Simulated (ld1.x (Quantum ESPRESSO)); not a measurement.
## calcium: what ld1.x (Quantum ESPRESSO) 7.5 does with a changed input

Command:

```bash
ld1.x < Ca.in > Ca.out
```

Input:

```
&input
   title='Ca', zed=20., rel=1, dft='BLYP', iswitch=3,
   config='[Ar] 3d0 4s0 4p0',
   nld=3, rlderiv=3.30, eminld=-5.0, emaxld=5.0, deld=0.02
 /
 &inputp
   pseudotype=3, tm=.true., lloc=-1, rcloc=2.15,
   nlcc=.true., new_core_ps=.true., rcore=1.60,
   which_augfun='PSQ', rmatch_augfun=1.50,
   file_pseudopw='Ca.UPF', file_wfcaegen='ae.wfc', file_wfcncgen='nc.wfc', file_beta='beta', file_chi='chi', file_wfcusgen='us.wfc'
 /
6
4S  1  0   0.00   0.00  2.50  3.05  0.0
4S  1  0   0.00  -0.15  2.50  3.05  0.0
3P  2  1   6.00   0.00  5.50  5.50  0.0
4P  3  1   0.00   0.00  2.00  2.55  0.0
3D  3  2   0.00   0.00  2.65  2.95  0.0
3D  3  2   0.00   3.55  2.65  2.95  0.0
 &test
   configts(1)='3p6 3d0 4s0 4p0'
 /
```

Output (end):

```
     s(4P/4P) =  1.000000  <r> =   3.7445  <r2> =   15.8774  r(max) =   3.3343

     ------------------------ End of All-electron run ------------------------

     --------------------- Generating US pseudopotential ---------------------

      Generating local potential from pseudized AE potential:
      Matching radius rcloc =   2.1500

      Local pseudo, rcloc= 2.126 Estimated cut-off energy=     5.08 Ry

      Computing core charge for nlcc:

       r > 1.61 : true rho core
      Core charge pseudized with two Bessel functions
      Integrated core pseudo-charge :   2.59
      Wfc-us  4S rcutus= 3.017  Estimated cut-off energy=     4.97 Ry
      Wfc-us  4S rcutus= 3.017  Estimated cut-off energy=     6.76 Ry

      Wfc   3P  rcut= 5.497  Using Troullier-Martins method
      Wfc-us  4P rcutus= 2.533  Estimated cut-off energy=    10.62 Ry
      Wfc-us  3D rcutus= 2.943  Estimated cut-off energy=    13.63 Ry
      Wfc-us  3D rcutus= 2.943  Estimated cut-off energy=    22.14 Ry

     Q pseudized with Bessel functions
     Expected ecutrho=     185.1018 due to l1=  2   l2=  2

     ------------------- End of pseudopotential generation -------------------

     Computing logarithmic derivative in   3.31361

       Warning: n=2, l=1 expected 0 nodes, found 1
       Setting wfc to zero for this iteration
       (This warning will only be printed once per wavefunction)

       Zero norm: self consistency problem; state:  1 (l=  1, j=0.0)
       Zero norm: self consistency problem; state:  1 (l=  1, j=0.0)
       Zero norm: self consistency problem; state:  1 (l=  1, j=0.0)

 %%%%%%%%%%%%%%%%%%%%%%%%%%%%%%%%%%%%%%%%%%%%%%%%%%%%%%%%%%%%%%%%%%%%%%%%%%%%%%
     Error in routine run_pseudo (1):
     Errors in PS-KS equation
 %%%%%%%%%%%%%%%%%%%%%%%%%%%%%%%%%%%%%%%%%%%%%%%%%%%%%%%%%%%%%%%%%%%%%%%%%%%%%%

     stopping ...
```

This input was made by a single change from one that runs to its end. What was changed?

The change: radius of 3P set to 5.50 bohr. The program stops in the test that follows the generation: "run_pseudo: Errors in PS-KS equation".

Of two timed runs behind this (1 unconverged or failed), the shorter lasted 0.63 s of wall time and the longer 3.5 s, on one thread (processor not recorded).
